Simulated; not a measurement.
CH3F2GaS, singlet, geometry from GFN2-xTB (such geometries of metal compounds can be far from the true shape).

Here is a job for the program.
Input:
```yaml
crystal:
  periodic: [false, false, false]
  atoms:
    - {symbol: Ga, position_ang: [0.19236132, 0.46273174, 0.35389722]}
    - {symbol: F, position_ang: [1.22397898, 1.82278489, 0.77603766]}
    - {symbol: F, position_ang: [-1.06779064, 0.12590925, 1.55478118]}
    - {symbol: S, position_ang: [0.25024864, -0.86503914, -1.44150419]}
    - {symbol: C, position_ang: [-1.17451658, -1.93283800, -1.00793122]}
    - {symbol: H, position_ang: [-0.99297370, -2.44554312, -0.06660570]}
    - {symbol: H, position_ang: [-1.24554096, -2.65495551, -1.81546780]}
    - {symbol: H, position_ang: [-2.08725973, -1.34477798, -0.95445576]}
basis:
  gaussian:
    orbitals: STO-3G
magnetization: {spin_polarized: false}
correlation: {method: sc_nevpt2, electrons: all, active_space: {window: {electrons: 2, orbitals: 4}}}
```

Question: Estimate the number of basis functions that the program with SC-NEVPT2/STO-3G, CASSCF(2,4) returns for this input.

Answer: 45

Question: What is the computed total energy (SC-NEVPT2/STO-3G, CASSCF(2,4))?

Answer: -2529.488731 Ha
